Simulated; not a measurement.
All-electron atom: Cm I in [Rn] 5f7 6d1 7s2.

Method: Dirac Kohn-Sham, PBE, spin-unpolarised, spherical densities, point nucleus; open shells fill j = l - 1/2 first; computed with a radial shooting solver on a logarithmic mesh with Libxc functionals.

Energy parts (eV):
total: -853527.15
kinetic: 1074981.53
electron-nucleus: -2230384.92
Hartree: 315987.75
exchange-correlation: -14111.51

Orbitals (lengths in bohr, moments of r in powers of bohr; r(90%) holds 90 % of the orbital's charge):
\begin{tabular}{lrrrrrr}
orbital & occ. & eigenvalue (eV) & <r^4> & r(90%) & <r^2> & <r> \\ \hline
1s1/2 & 2 & -128641.8 & 1.549e-07 & 0.0238 & 0.0002309 & 0.01278 \\
2s1/2 & 2 & -24421.09 & 0.00002057 & 0.0839 & 0.003379 & 0.05281 \\
2p1/2 & 2 & -23569.77 & 0.00001163 & 0.0724 & 0.002308 & 0.04253 \\
2p3/2 & 4 & -18825.15 & 0.00002369 & 0.0868 & 0.003469 & 0.05334 \\
3s1/2 & 2 & -6249.948 & 0.0007309 & 0.204 & 0.02191 & 0.1378 \\
3p1/2 & 2 & -5864.942 & 0.0006160 & 0.196 & 0.01961 & 0.1292 \\
3p3/2 & 4 & -4759.325 & 0.001033 & 0.223 & 0.02568 & 0.1486 \\
3d3/2 & 4 & -4164.131 & 0.0006462 & 0.199 & 0.01916 & 0.1278 \\
3d5/2 & 6 & -3945.690 & 0.0007470 & 0.206 & 0.02076 & 0.1334 \\
4s1/2 & 2 & -1633.841 & 0.01452 & 0.427 & 0.1007 & 0.2984 \\
4p1/2 & 2 & -1458.580 & 0.01464 & 0.429 & 0.09996 & 0.2961 \\
4p3/2 & 4 & -1164.138 & 0.02327 & 0.482 & 0.1265 & 0.3337 \\
4d3/2 & 4 & -889.6354 & 0.02380 & 0.486 & 0.1245 & 0.3287 \\
4d5/2 & 6 & -836.3622 & 0.02696 & 0.502 & 0.1327 & 0.3397 \\
4f5/2 & 6 & -474.9582 & 0.02669 & 0.501 & 0.1232 & 0.3250 \\
4f7/2 & 8 & -460.5758 & 0.02833 & 0.509 & 0.1271 & 0.3304 \\
5s1/2 & 2 & -371.5266 & 0.2480 & 0.865 & 0.4211 & 0.6137 \\
5p1/2 & 2 & -301.4239 & 0.2924 & 0.903 & 0.4533 & 0.6353 \\
5p3/2 & 4 & -228.1709 & 0.4694 & 1.02 & 0.5739 & 0.7150 \\
5d3/2 & 4 & -126.2194 & 0.7555 & 1.15 & 0.7087 & 0.7900 \\
5d5/2 & 6 & -115.2977 & 0.8691 & 1.19 & 0.7593 & 0.8176 \\
6s1/2 & 2 & -55.2885 & 5.949 & 1.92 & 2.033 & 1.348 \\
6p1/2 & 2 & -34.6372 & 9.726 & 2.17 & 2.549 & 1.505 \\
6p3/2 & 4 & -22.8393 & 18.85 & 2.56 & 3.510 & 1.763 \\
5f5/2 & 6 & -6.8931 & 7.987 & 1.97 & 1.852 & 1.223 \\
5f7/2 & 1 & -5.5145 & 9.803 & 2.05 & 2.003 & 1.266 \\
7s1/2 & 2 & -4.4468 & 447.7 & 5.67 & 16.83 & 3.850 \\
6d3/2 & 1 & -2.2305 & 291.1 & 5.00 & 11.67 & 3.088 \\
6d5/2 & 0 & -1.6784 & 441.7 & 5.54 & 14.16 & 3.387 \\
\end{tabular}

The highest occupied level is 6d3/2 at -2.230 eV. Summed over all electrons, <r^2> = 97.44 bohr^2, which gives a Langevin (diamagnetic) susceptibility term of -77.2 x 10^-6 cm^3/mol.

The calculation behind this took 0.27 s of wall time on one thread (processor not recorded).
